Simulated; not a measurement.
One start relaxed at several levels (unnamed code in def2-TZVP; the program runs unrestricted): [VO]+, multiplicity 5.

```xyz
2

V     -0.0038    -0.0030    -1.0011
O      0.0038     0.0030     1.0011
```
Charge +1, spin multiplicity 5.

Bonds are judged by distance (1.2 times the sum of covalent radii, 1.32 for bridging hydrogen, 1.5 where pieces are held stiffly; atoms across a flat four-ring of two O, N, S or halogen bridges, and doubly bridged s-block atoms, are not joined).

The multiplicity alone is fixed; the levels may sit in different spatial states.

| level | first stationary point | lowering from it (kcal/mol) | final structure | point group | O–V bonds (Å) | lowest mode (cm⁻¹) | rough cost (core-s, shared machine) |
|---|---|---|---|---|---|---|---|
| PBE | minimum | 0.0 | same bonds | C∞v | 1.821 | 718 | 60 |
| r2SCAN | minimum | 0.0 | same bonds | C∞v | 1.822 | 727 | 100 |
| B3LYP (VWN5) | minimum | 0.0 | same bonds | C∞v | 1.826 | 727 | 50 |
| PBE0 | minimum | 0.0 | same bonds | C∞v | 1.811 | 748 | 50 |

At the end point <S²> = 6.01.
PBE: At this level the state lies 78.0 kcal/mol above the end found at multiplicity 3.
r2SCAN: At this level the state lies 64.6 kcal/mol above the end found at multiplicity 3.
B3LYP (VWN5): At this level the state lies 62.2 kcal/mol above the end found at multiplicity 3.
PBE0: At this level the state lies 60.7 kcal/mol above the end found at multiplicity 3.
